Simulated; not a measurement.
# A correction line for wB97M-V/def2-TZVPP: atomisation energy

The atomisation energy (no zero-point term) in kJ/mol of 8 molecular compounds of Si: x at wB97M-V/def2-TZVPP, y at CCSD(T)/CBS estimate. Shapes, held fixed at every level: PBE0-D4/def2-TZVP. Flexible molecules stand in one conformer, not always the lowest. Programs: an electronic-structure code.

| molecule | x (kJ/mol) | y (kJ/mol) |
| --- | --- | --- |
| Si(OH)Cl | 1425 | 1412 |
| Si2H4SO (SMILES [SiH3]O[Si]S) | 2676 | 2664 |
| CH3FOSi (SMILES CO[Si]F) | 2786 | 2776 |
| Si3NH6F (SMILES F[Si]N([SiH3])[SiH3]) | 3709 | ? |
| C2H6S2Si (SMILES CS[Si]SC) | 3900 | 3872 |
| C2H7NSi (SMILES CC[Si]N) | 4057 | 4035 |
| C2H8N2Si (SMILES CN(C)[Si]N) | 4835 | 4804 |
| C4H9ClOSi (SMILES CC(C)(C)O[Si]Cl) | 6356 | 6325 |

Fit y = c + s·x to the known rows and predict y for Si3NH6F.


1. Means of the 7 rows: x = 3719.29, y = 3698.3.
2. Σ(Δx)² = 15567003, Σ(Δx·Δy) = 15489866, so the slope is 15489866/15567003 = 0.99504.
3. Intercept: 3698.3 − (0.99504) × 3719.29 = -2.5. The largest residual of the fit is 6.4.
4. Si3NH6F: -2.5 + 0.99504 × 3709 = 3688 kJ/mol.

CCSD(T)/CBS estimate gives 3697 kJ/mol, so the prediction is off by -9 kJ/mol, more than the largest residual. Uncorrected, wB97M-V/def2-TZVPP misses Si3NH6F by +12 kJ/mol, and the other rows by 21 on average. The line overshoots: the miss goes from +12 to -9. Left out in turn, the other rows are missed by 6 kJ/mol on average, so much of the error is systematic among these molecules. The CBS estimate extrapolates MP2 from def2-TZVPP and def2-QZVPP and adds CCSD(T) − MP2 in the triple-zeta set, cores frozen.

Time and hardware: 24 timed runs behind this (inputs of 4 to 16 atoms) needed 1.8 s to 4.5 min of wall time each (median 14 s), on 2 to 4 threads of various AMD EPYC and Arm Neoverse processors (where recorded), plus one NVIDIA H100 GPU for 5 of the runs. Some hosts and some GPUs were shared with other jobs. The program was a development build.
